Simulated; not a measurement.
Reactions of C2H4ClN, SMILES `CC(=N)Cl`.

Calculated with an electronic-structure code (gas phase, PBE0-D4/def2-TZVP geometries, no zero-point term in ΔE). CCSD(T)/CBS adds triple-zeta CCSD(T) − MP2 to the extrapolated MP2 energy (def2 sets, frozen cores). This one scheme is used for every species. Functionals use def2-TZVPP. For Br outer-core shells are correlated without core-valence functions, which leaves a few kJ/mol of doubt a bond. Scalar relativity is left out up to krypton. Each species was taken in one conformer, which may not be the lowest.

```
                                     reaction  ωB97X-V (kJ/mol)  HF/CBS(def2) (kJ/mol)  PBE0-D4 (kJ/mol)
         `CC(=N)Cl` + HBr → `N=C(Cl)Br` + CH₄                43                     59                40
       `CC(=N)Cl` + CH₃OH → `N=C(Cl)CO` + CH₄               -22                    -12               -24
           `CC(=N)Cl` + H₂S → `CC(=N)S` + HCl                -2                      0                -5
`CC(=N)Cl` + `CC(=O)O` → `COC(C)=O` + `N=CCl`                77                     71                84
       `CC(=N)Cl` + `OBS` → `CC(=N)SBO` + HCl                 5                     12                 2
```

Give the CCSD(T)/CBS values in the same order. (Estimate.)

The calculation gave: 43, -20, -6, 81, -1 kJ/mol.

Largest T1 diagnostic: 0.015, for `CC(=O)O`.

Wall times of runs on species here (2 to 12 atoms): PBE0-D4/def2-TZVPP single point (14 runs), 0.2 to 3.9 s each; PBE0-D4/def2-TZVP vibrational analysis (13 runs), 1.5 s to 2.9 min each. They ran on 2 to 4 threads of various AMD EPYC and Arm Neoverse processors (where recorded). Some hosts were shared, so the times are rough. The program was a development build.
